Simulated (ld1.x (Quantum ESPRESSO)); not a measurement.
# iron: PAW pseudisation with PBE, non-relativistic reference atom.

Fe (Z = 26), PAW, made with ld1.x (Quantum ESPRESSO) 7.5 (PBE, non-relativistic). Core [Ne], reference 3s2 3p6 3d6 4s2 4p0. Waves: 3s (bound): rcut 0.30, rcutus 0.35 bohr; 4s (bound): rcut 0.30, rcutus 0.35 bohr; 3p (bound): rcut 0.30, rcutus 0.35 bohr; 4p (bound, empty): rcut 0.30, rcutus 0.35 bohr; 3d (bound): rcut 1.30, rcutus 1.50 bohr; 3d channel at 0.4 Ry: rcut 1.30, rcutus 1.50 bohr. Local part: all-electron potential smoothed inside 0.55 bohr (lloc = -1). Core correction: Bessel-smoothed model core inside 0.25 bohr. Augmentation charge: PSQ, inside the norm-conserving radii.

Question: Is a potential produced?

Answer: No. ld1.x (Quantum ESPRESSO) 7.5 stopped with "new_paw_hamiltonian: negative rho": the spherical valence density built from the smooth waves and the augmentation charge turned negative at some radius.

Cost: the calculation behind this lasted 0.12 s of wall time on one thread (processor not recorded).
